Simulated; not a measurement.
Reactions of `C[SiH2][SiH2]N`.

Gas-phase electronic energies from the program, PBE0-D4/def2-TZVP geometries. CCSD(T)/CBS is the MP2 limit (def2-TZVPP, def2-QZVPP) plus CCSD(T) − MP2 in def2-TZVPP, frozen cores. This one scheme is used for every species. DFT in def2-TZVPP. For As, Ga, Ge outer-core shells are correlated without core-valence functions, which leaves a few kJ/mol of doubt a bond. Scalar relativity is left out up to krypton. One conformer a species, not always the lowest.

```json
{"reaction": "`C[SiH2][SiH2]N` + `O[AsH2]` → `N[SiH2][AsH]O` + `C[SiH3]`", "B2PLYP (kcal/mol)": "-8.2", "MP2/CBS(def2) (kcal/mol)": "-9.4", "ωB97M-V (kcal/mol)": "-8.3", "r2SCAN-D4 (kcal/mol)": "-7.6"}
{"reaction": "`C[SiH2][SiH2]N` + `CCO` → `CCO[SiH2]C` + `N[SiH3]`", "B2PLYP (kcal/mol)": "-26.0", "MP2/CBS(def2) (kcal/mol)": "-26.5", "ωB97M-V (kcal/mol)": "-25.5", "r2SCAN-D4 (kcal/mol)": "-23.5"}
{"reaction": "`C[SiH2][SiH2]N` + HCl → `C[SiH2][SiH2]Cl` + NH₃", "B2PLYP (kcal/mol)": "-13.6", "MP2/CBS(def2) (kcal/mol)": "-14.7", "ωB97M-V (kcal/mol)": "-13.9", "r2SCAN-D4 (kcal/mol)": "-14.3"}
{"reaction": "`C[SiH2][SiH2]N` + `BS` → `BS[SiH2][SiH2]C` + NH₃", "B2PLYP (kcal/mol)": "-2.5", "MP2/CBS(def2) (kcal/mol)": "-5.5", "ωB97M-V (kcal/mol)": "-3.4", "r2SCAN-D4 (kcal/mol)": "-4.3"}
{"reaction": "`C[SiH2][SiH2]N` → `C[SiH3]` + `N[SiH]`", "B2PLYP (kcal/mol)": "32.2", "MP2/CBS(def2) (kcal/mol)": "37.6", "ωB97M-V (kcal/mol)": "32.4", "r2SCAN-D4 (kcal/mol)": "38.5"}
{"reaction": "`C[SiH2][SiH2]N` + `C=[CH][Ga]([Cl])[Cl]` → `C=C[SiH2][SiH2]C` + `[NH2][Ga]([Cl])[Cl]`", "B2PLYP (kcal/mol)": "1.1", "MP2/CBS(def2) (kcal/mol)": "0.9", "ωB97M-V (kcal/mol)": "1.4", "r2SCAN-D4 (kcal/mol)": "0.7"}
{"reaction": "`C[SiH2][SiH2]N` + H₂ → `N[SiH2][SiH3]` + CH₄", "B2PLYP (kcal/mol)": "-8.8", "MP2/CBS(def2) (kcal/mol)": "-5.8", "ωB97M-V (kcal/mol)": "-7.3", "r2SCAN-D4 (kcal/mol)": "-7.0"}
{"reaction": "`C[SiH2][SiH2]N` + H₂S → `C[SiH2][SiH2]S` + NH₃", "B2PLYP (kcal/mol)": "-4.4", "MP2/CBS(def2) (kcal/mol)": "-6.1", "ωB97M-V (kcal/mol)": "-4.9", "r2SCAN-D4 (kcal/mol)": "-6.0"}
{"reaction": "`C[SiH2][SiH2]N` + CH₃SH → `CS[SiH2][SiH2]N` + CH₄", "B2PLYP (kcal/mol)": "-16.0", "MP2/CBS(def2) (kcal/mol)": "-18.7", "ωB97M-V (kcal/mol)": "-16.6", "r2SCAN-D4 (kcal/mol)": "-17.7"}
{"reaction": "`C[SiH2][SiH2]N` + `[SH][GeH3]` → `N[SiH2][S][GeH3]` + `C[SiH3]`", "B2PLYP (kcal/mol)": "-19.6", "MP2/CBS(def2) (kcal/mol)": "-22.7", "ωB97M-V (kcal/mol)": "-20.4", "r2SCAN-D4 (kcal/mol)": "-19.3"}
```

Give the CCSD(T)/CBS values in the same order. (Estimate.)

The program gave: -7.9, -24.7, -13.9, -4.5, 35.0, 0.8, -7.1, -5.4, -17.2, -20.1 kcal/mol.

Largest T1 diagnostic: 0.015, for `N[SiH]`.

Wall-clock times of runs on species here (2 to 15 atoms): PBE0-D4/def2-TZVPP single point (25 runs), 0.05 to 11 s each on 2 to 4 threads, plus one NVIDIA H100 GPU for one of the runs; wB97M-V/def2-TZVPP single point (25 runs), 0.15 to 29 s each on 2 to 4 threads, plus one NVIDIA H100 GPU for one of the runs; CCSD(T)/def2-QZVPP single point (11 runs), 0.15 to 49 s each on 2 to 4 threads, plus one NVIDIA H100 GPU for 2 of the runs; PBE0-D4/def2-TZVP vibrational analysis (21 runs), 0.15 s to 7.8 min each on 2 to 4 threads. They ran on various AMD EPYC, Arm Neoverse and Intel Xeon processors (where recorded). Some hosts and some GPUs were shared, so the times are rough. The program was a development build.
